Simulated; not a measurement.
The gradient vanishes at this geometry of SiGeH4.

```xyz
6

Si     0.0000    -0.1935    -0.5767
Ge     0.0000    -0.4144     1.8833
H      0.0000     1.1658    -1.2070
H      0.0000     1.1815     2.0871
H      1.2002    -0.9391    -1.0933
H     -1.2002    -0.9391    -1.0933
```
Charge 0, spin multiplicity 1.

Minimum or saddle, according to PBE/def2-TZVP, restricted as run?

First-order saddle, 154i cm⁻¹. Modes (cm⁻¹): 154i, 292, 351, 392, 623, 816 (the lowest ones). The lowest imaginary mode moves mainly H4, H5, H6. Stepping along it and relaxing lowers the energy by 2.28 kJ/mol: the network is kept, and the end is three-dimensional, 5 bonds (1 Ge with 2 neighbours, 1 Si with 4 neighbours), SMILES [SiH3][GeH] (that point against this one: another conformation, H–Ge–Si–H torsions 43/74/170° against 0/123°), and the point group is then C1 (minimum).
